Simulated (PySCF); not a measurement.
Input of a response calculation (the driver script's job line, then coordinates in Å):

```
{"job": {"kind": "uv", "xc": "PBE0", "basis": "def2-SVPD", "ip": false, "nstates": 15}, "charge": 0, "multiplicity": 1}
Cu    -0.071237    -0.338292     0.395447
N     -0.074810    -0.336826     2.371484
H     -0.404587    -1.222270     2.758835
H     -0.675976     0.395584     2.751179
H      0.860961    -0.177678     2.748069
C     -0.065284    -0.319415    -1.487457
C      0.206447     0.741384    -2.265372
H     -0.305322    -1.240539    -2.047016
H      0.462523     1.727674    -1.855589
H      0.191925     0.693627    -3.365161
```

Level of theory: TDDFT PBE0/def2-SVPD, vertical, gas phase, core orbitals frozen in the response (PySCF). Job line and output are in the format of a driver script around the code.

(1) What does the script print for it, SCF cycles aside?

Answers

(1) 
```
converged SCF energy = -1774.3584958681

Static polarisability (au): isotropic 66.759, principal 51.942 58.729 89.605

Singlet excitations
state   eV       nm        f      main configurations
  1   3.9559    313.4   0.08067   H->L 0.98
  2   4.2771    289.9   0.00201   H-1->L 0.93
  3   4.7821    259.3   0.09172   H->L+1 0.95
  4   4.9145    252.3   0.03239   H-4->L 0.53, H->L+2 0.36
  5   4.9521    250.4   0.00003   H-2->L 0.90
  6   4.9556    250.2   0.00005   H-3->L 0.96
  7   5.0012    247.9   0.05947   H->L+2 0.59, H-4->L 0.32
  8   5.3405    232.2   0.00133   H-1->L+2 0.95
  9   5.4410    227.9   0.06611   H-1->L+1 0.76, H-5->L 0.13
 10   5.5853    222.0   0.00008   H-6->L 0.88
 11   5.6902    217.9   0.10437   H-5->L 0.71, H-1->L+1 0.10, H->L+3 0.09
 12   5.7757    214.7   0.03809   H->L+4 0.80
 13   5.8543    211.8   0.00023   H-3->L+1 0.48, H->L+3 0.40
 14   5.8626    211.5   0.00388   H-2->L+1 0.71, H-3->L+2 0.14, H-4->L+1 0.10
 15   5.8791    210.9   0.00825   H->L+3 0.46, H-3->L+1 0.35

Triplet excitations (Tamm-Dancoff, eV): 3.4688 4.0080 4.0975 4.1921
```

Geometry: PBE0-D3(BJ)/def2-SVP; no solvent, vibrations or thermal averaging.

The species is `C=[CH][Cu]<-[NH3]` (Cu(NH3)(vinyl)).

H and L stand for HOMO and LUMO.

Cost: the TDDFT PBE0/def2-SVPD run behind this (10 atoms in its input) needed 53 s of wall time on one thread of Intel Xeon at 2.5 GHz, with a peak memory of 0.64 GiB. The host was shared, so the time is rough.
